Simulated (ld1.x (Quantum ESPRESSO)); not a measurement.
## Cutoff test, Gd, PAW

```json
{"Element": "gadolinium", "Generator": "ld1.x (Quantum ESPRESSO) 7.5", "Type": "PAW", "Functional": "PBE", "Relativity": "scalar-relativistic", "Frozen core": "[Kr] 4d10", "Valence charge": "18", "Reference configuration": "4f7 5s2 5p6 5d1 6s1.75 6p0 (charge +0.25)", "Partial waves": "5s (bound): rcut 2.05, rcutus 2.20 bohr; 6s (bound): rcut 2.05, rcutus 2.20 bohr; 5p (bound): rcut 2.10, rcutus 2.40 bohr; 6p (bound, empty): rcut 2.10, rcutus 2.40 bohr; 5d (bound): rcut 2.50, rcutus 3.00 bohr; 5d channel at 4.9 Ry: rcut 2.50, rcutus 3.00 bohr; 4f (bound): rcut 0.95, rcutus 1.10 bohr; 4f channel at 1.4 Ry: rcut 0.95, rcutus 1.10 bohr", "Local potential": "all-electron potential smoothed inside 2.90 bohr (lloc = -1)", "Core correction": "Bessel-smoothed model core inside 0.75 bohr", "Augmentation charge": "BESSEL, radius 0.75 bohr"}
```

The pseudo-atom Hamiltonian at the reference potential is diagonalised in spherical Bessel functions j_l(qr) that vanish at 20 bohr, with q² up to the cutoff. All-electron valence levels (Ry): 5s -3.7636, 6s -0.3932, 5p -2.1117, 6p -0.1737, 5d -0.2868, 4f -0.7469.

Problem. How do the lowest levels (Ry) of each channel move with the cutoff, and are there ghosts?

Solution.

```tsv
cutoff (Ry)	s #1	s #2	s #3	p #1	p #2	p #3	d #1	f #1	Σ f·Δε (mRy)
8	-3.7499	-0.3684	-0.0430	-2.0731	-0.1541	0.0092	-0.2750	0.0571	5944.1
21	-3.7635	-0.3934	-0.0478	-2.1115	-0.1732	0.0034	-0.2871	0.0571	5630.0
50	-3.7636	-0.3935	-0.0478	-2.1117	-0.1738	0.0032	-0.2871	0.0566	5624.9
90	-3.7636	-0.3935	-0.0478	-2.1118	-0.1738	0.0032	-0.2871	-0.6974	347.0
180	-3.7636	-0.3935	-0.0478	-2.1118	-0.1738	0.0032	-0.2871	-0.7465	2.8
350	-3.7636	-0.3935	-0.0478	-2.1118	-0.1738	0.0032	-0.2871	-0.7469	0.1
400	-3.7636	-0.3935	-0.0478	-2.1118	-0.1738	0.0032	-0.2871	-0.7469	0.0
```

Result: no extra level below or beside the all-electron valence levels (s, p, d, f tested); 10 mRy is reached at 160 Ry and 1 mRy at 260 Ry.

Test run stopped at test 1 of 7 (negative rho).

Run time: the run behind this needed 4.6 s of wall time on one thread (processor not recorded).
